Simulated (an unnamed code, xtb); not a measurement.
**Relative energy of two isomers of C2H10GeSn**

Structure a is `[CH3][GeH]([CH3])[SnH3]`, a singlet and structure b is `[CH3][GeH2][SnH2][CH3]`, a singlet. Both are isolated molecules in the gas phase, relaxed with BLYP-D3(BJ)/def2-SVP; the shapes shown needn't be the lowest conformers.

a (Å):

```csv
atom,x (Å),y (Å),z (Å)
C,-0.8685,-2.5458,1.2095
C,2.2825,-1.7696,0.9555
Ge,0.4528,-1.3941,0.2630
Sn,-0.1496,1.1640,0.6092
H,-1.8889,-2.3746,0.8162
H,-0.6056,-3.6129,1.0672
H,-0.8628,-2.3194,2.2934
H,0.4116,-1.7266,-1.2639
H,3.0360,-1.1611,0.4197
H,2.3365,-1.5318,2.0356
H,2.5240,-2.8419,0.8144
H,-1.7437,1.5471,0.0278
H,-0.1072,1.5858,2.2979
H,0.9672,2.2180,-0.2079
```

b (Å):

```yaml
atoms:
  - { symbol: C, position_ang: [0.0992, -2.9957, 2.0886] }
  - { symbol: C, position_ang: [-0.8109, 0.8940, 0.0147] }
  - { symbol: Ge, position_ang: [1.6369, -1.8332, 1.5784] }
  - { symbol: Sn, position_ang: [0.9860, -0.2812, -0.4676] }
  - { symbol: H, position_ang: [-0.7737, -2.3721, 2.3616] }
  - { symbol: H, position_ang: [0.3709, -3.6295, 2.9550] }
  - { symbol: H, position_ang: [-0.1817, -3.6493, 1.2406] }
  - { symbol: H, position_ang: [2.8665, -2.7294, 1.2331] }
  - { symbol: H, position_ang: [2.0345, -0.9533, 2.8053] }
  - { symbol: H, position_ang: [2.2764, 0.8122, -0.8850] }
  - { symbol: H, position_ang: [0.6455, -1.2494, -1.8774] }
  - { symbol: H, position_ang: [-1.6455, 0.2106, 0.2605] }
  - { symbol: H, position_ang: [-0.6055, 1.5469, 0.8838] }
  - { symbol: H, position_ang: [-1.0932, 1.5180, -0.8542] }
```

Quicker runs give these differences E(b) − E(a): GFN2-xTB +6.77 kcal/mol; HF/STO-3G −2.21 kcal/mol (at GFN2-xTB geometries); r2SCAN-D4/def2-SVP +1.66 kcal/mol (at GFN2-xTB geometries).

Task: Estimate which is lower in electronic energy at CCSD(T)/def2-SVP + ΔMP2/def2-TZVPP, and by roughly how much.

Result: Too close to call at this level: CCSD(T)/def2-SVP + ΔMP2/def2-TZVPP gives E(b) − E(a) = +1.66 kcal/mol.

Level by level:

```json
{"level": "GFN2-xTB", "geometry": "GFN2-xTB", "E(b) − E(a) (kcal/mol)": "+6.77", "departure from the last row (kcal/mol)": "+5.11", "job, with rough time for the two": "optimisation"}
{"level": "HF/STO-3G", "geometry": "GFN2-xTB", "E(b) − E(a) (kcal/mol)": "−2.21", "departure from the last row (kcal/mol)": "−3.87", "job, with rough time for the two": "single point, 4.1 s"}
{"level": "r2SCAN-D4/def2-SVP", "geometry": "GFN2-xTB", "E(b) − E(a) (kcal/mol)": "+1.66", "departure from the last row (kcal/mol)": "0.00", "job, with rough time for the two": "single point, 9.6 s"}
{"level": "BLYP-D3(BJ)/def2-SVP", "geometry": "BLYP-D3(BJ)/def2-SVP", "E(b) − E(a) (kcal/mol)": "+1.76", "departure from the last row (kcal/mol)": "+0.11", "job, with rough time for the two": "optimisation, 3.7 min"}
{"level": "HF/def2-SVP", "geometry": "BLYP-D3(BJ)/def2-SVP", "E(b) − E(a) (kcal/mol)": "+2.14", "departure from the last row (kcal/mol)": "+0.48", "job, with rough time for the two": "part of the CCSD(T) run"}
{"level": "MP2/def2-SVP", "geometry": "BLYP-D3(BJ)/def2-SVP", "E(b) − E(a) (kcal/mol)": "+1.69", "departure from the last row (kcal/mol)": "+0.03", "job, with rough time for the two": "part of the CCSD(T) run"}
{"level": "CCSD(T)/def2-SVP", "geometry": "BLYP-D3(BJ)/def2-SVP", "E(b) − E(a) (kcal/mol)": "+1.66", "departure from the last row (kcal/mol)": "0.00", "job, with rough time for the two": "single point"}
{"level": "CCSD(T)/def2-SVP + ΔMP2/def2-TZVPP", "geometry": "BLYP-D3(BJ)/def2-SVP", "E(b) − E(a) (kcal/mol)": "+1.66", "departure from the last row (kcal/mol)": "", "job, with rough time for the two": "single point, 2.9 min"}
```

As drawn, b has 1 C–Sn, 1 Ge–H in place of 1 C–Ge, 1 Sn–H.

HF/STO-3G puts the two in the other order. The largest departure from CCSD(T)/def2-SVP + ΔMP2/def2-TZVPP is that of GFN2-xTB, 5.11 kcal/mol. The last row adds to CCSD(T) the change of the MP2 difference between the two basis sets, here 0.00 kcal/mol.

With harmonic frequencies from BLYP-D3(BJ)/def2-SVP (ideal gas, rigid rotor, one conformer each, 298.15 K, 1 atm): on the last row, ΔE + ΔZPE = +2.04 kcal/mol. A mode under 50 cm⁻¹ makes harmonic enthalpies and free energies unreliable, so none is given.

The correlated steps freeze 15 core orbitals; the filled d shell of Ge and Sn is correlated, in a basis made for valence electrons. Atoms past krypton carry core potentials in the def2 sets, other sets are all-electron and non-relativistic, and no spin–orbit term is included. Codes used: unnamed code, xtb 6.7.1; the last row on 2 threads of Intel(R) Xeon(R) Processor @ 2.50GHz (Skylake/Cascade Lake) on a shared host.

Wall time of the runs with 14 atoms in the input: unnamed code (12 runs), 1.8 s to 6.8 min each. They ran on 2 threads of Intel Xeon at 2.5 GHz (Skylake/Cascade Lake). The machines were shared, so the times are rough. The unnamed code was a development build.
